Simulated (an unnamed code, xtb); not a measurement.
Species: SnI₂, net charge 0, singlet state. SMILES: [Sn]([I])[I]

Atoms: Sn1, I2, I3. Bonds: Sn1-I2, Sn1-I3.

Optimised bond lengths (Å) and angles (degrees) at several levels: GFN-FF with xtb; GFN2-xTB with xtb; B3LYP-D3(BJ)/def2-TZVP with the unnamed code.

```csv
coordinate,GFN-FF,GFN2-xTB,B3LYP-D3(BJ)/def2-TZVP
Sn1-I2,2.763,2.735,…
I2-Sn1-I3,113.0,103.2,…
```

**Question.** What belongs in the gaps?

**Answer.** 
- Sn1-I2, B3LYP-D3(BJ)/def2-TZVP: 2.758
- I2-Sn1-I3, B3LYP-D3(BJ)/def2-TZVP: 100.7
